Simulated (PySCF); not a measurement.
Isomers of C7H4ClNO, one GFN2-xTB conformer each. Single-point energies are computed at PBE0/pcSseg-1 (PySCF, gas phase, no added dispersion term), electronic only.

```tsv
SMILES	GFN2-xTB relative energy (kcal/mol)
Clc1noc2ccccc12	23.9
Clc1ccc2oncc2c1	23.4
Clc1cc2ccoc2cn1	0.0
Clc1cccc2cnoc12	24.7
```

Question: What does PBE0/pcSseg-1 give for the same structures?

Answer: 
```json
{"SMILES": "Clc1cc2ccoc2cn1", "PBE0/pcSseg-1 E (Eh)": "-858.63829", "PBE0/pcSseg-1 (kcal/mol)": "0.0", "GFN2-xTB (kcal/mol)": "0.0", "point group": "Cs"}
{"SMILES": "Clc1ccc2oncc2c1", "PBE0/pcSseg-1 E (Eh)": "-858.60875", "PBE0/pcSseg-1 (kcal/mol)": "18.5", "GFN2-xTB (kcal/mol)": "23.4", "point group": "Cs"}
{"SMILES": "Clc1cccc2cnoc12", "PBE0/pcSseg-1 E (Eh)": "-858.60630", "PBE0/pcSseg-1 (kcal/mol)": "20.1", "GFN2-xTB (kcal/mol)": "24.7", "point group": "Cs"}
{"SMILES": "Clc1noc2ccccc12", "PBE0/pcSseg-1 E (Eh)": "-858.60620", "PBE0/pcSseg-1 (kcal/mol)": "20.1", "GFN2-xTB (kcal/mol)": "23.9", "point group": "Cs"}
```

Both levels put the same isomer lowest; measured from each level's own lowest isomer, the values differ by up to 4.9 kcal/mol (Clc1ccc2oncc2c1: 23.4 against 18.5). As drawn, the highest has an N–O linkage, which the lowest lacks. Neighbours under 2.5 kcal/mol apart (Clc1ccc2oncc2c1 and Clc1cccc2cnoc12; Clc1cccc2cnoc12 and Clc1noc2ccccc12) can change places with a better method, another conformer or zero-point energy.

Question: Which frontier levels, dipoles and rotational constants go with these structures?

Answer: 
```csv
SMILES,"HOMO (eV, PBE0/pcSseg-1)",LUMO (eV),dipole (D),"A, B, C (MHz)"
Clc1cc2ccoc2cn1,-7.22,-1.49,4.28,"3664, 732.1, 610.2"
Clc1ccc2oncc2c1,-7.34,-1.69,1.37,"3554, 715.4, 595.6"
Clc1cccc2cnoc12,-7.31,-1.63,3.96,"1830, 1170, 713.9"
Clc1noc2ccccc12,-7.48,-1.62,3.64,"2461, 928.6, 674.2"
```

Timing: 4 timed runs behind this (PBE0/pcSseg-1 NMR shielding; inputs of 14 atoms) needed 25 s to 1.7 min of wall time each, on one thread of Arm Neoverse V1 or Arm Neoverse V2 (where recorded). Some hosts were shared with other jobs.
